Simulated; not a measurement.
The numbers below are computed, except where a source is named.
Og18+, 100 electrons, occupied as [Rn] 5f14 (not the ground configuration).

Code: a radial shooting solver on a logarithmic mesh with Libxc functionals. Model: Dirac Kohn-Sham, relativistic LDA (MacDonald-Vosko exchange, VWN5 correlation), spin-unpolarised, spherical densities, finite nucleus; Fermi nuclear charge, rms radius 6.14 fm (estimated from 0.836 A^(1/3) + 0.57 fm).

Energy parts (eV):
part                       energy
total                 -1483768.87
kinetic                2251001.95
electron-nucleus      -4203212.94
Hartree                 483464.12
exchange-correlation    -15022.00

Orbitals (lengths in bohr, moments of r in powers of bohr; <r^-3> diverges for s and p1/2; r(max) is where P^2 peaks):
orbital,occ.,eigenvalue (eV),<r^-3>,<r^4>,<r>,r(max),small-component weight
1s1/2,2,-219746.5,-,4.503e-08,0.008891,0.004554,2.34e-01
2s1/2,2,-46163.08,-,5.167e-06,0.03638,0.03129,5.87e-02
2p1/2,2,-45239.33,-,2.567e-06,0.02764,0.01945,5.98e-02
2p3/2,4,-30789.12,89870,9.350e-06,0.04211,0.03260,4.31e-02
3s1/2,2,-12792.79,-,0.0001889,0.09732,0.09101,2.07e-02
3p1/2,2,-12296.76,-,0.0001483,0.08923,0.08199,2.09e-02
3p3/2,4,-8761.281,25110,0.0003749,0.1150,0.1072,1.60e-02
3d3/2,4,-7944.109,4584,0.0002218,0.09762,0.08054,1.59e-02
3d5/2,6,-7379.687,2905,0.0002771,0.1044,0.08651,1.49e-02
4s1/2,2,-3999.130,-,0.003516,0.2088,0.2019,8.21e-03
4p1/2,2,-3744.056,-,0.003307,0.2034,0.1955,8.19e-03
4p3/2,4,-2716.226,7560,0.007268,0.2498,0.2412,6.25e-03
4d3/2,4,-2311.570,1365,0.006710,0.2403,0.2269,6.02e-03
4d5/2,6,-2154.928,830.5,0.008023,0.2521,0.2381,5.65e-03
4f5/2,6,-1623.035,230.6,0.006245,0.2306,0.1927,5.30e-03
4f7/2,8,-1575.877,206.5,0.006782,0.2360,0.1975,5.15e-03
5s1/2,2,-1339.704,-,0.04830,0.4083,0.3989,3.24e-03
5p1/2,2,-1220.239,-,0.05111,0.4117,0.3999,3.15e-03
5p3/2,4,-910.7155,2279,0.1088,0.4988,0.4832,2.35e-03
5d3/2,4,-734.2558,381.0,0.1337,0.5191,0.4940,2.11e-03
5d5/2,6,-691.6362,227.2,0.1593,0.5429,0.5161,1.96e-03
5f5/2,6,-477.4462,51.59,0.2479,0.5920,0.5373,1.57e-03
5f7/2,8,-467.1804,45.64,0.2682,0.6043,0.5483,1.52e-03
6s1/2,2,-528.8949,-,0.6331,0.7856,0.7639,1.13e-03
6p1/2,2,-479.9801,-,0.7425,0.8152,0.7881,1.06e-03
6p3/2,4,-394.7522,640.3,1.461,0.9701,0.9457,7.99e-04

The highest occupied level is 6p3/2 at -394.75 eV. The density falls to 0.001 e/bohr^3 at r = 1.99 bohr. The electron density at the nucleus is 5.947e+07 e/bohr^3. Summed over all electrons, <r^2> = 20.16 bohr^2, which gives a Langevin (diamagnetic) susceptibility term of -16 x 10^-6 cm^3/mol.

The run behind this took 0.2 s (wall time) on one thread (processor not recorded).
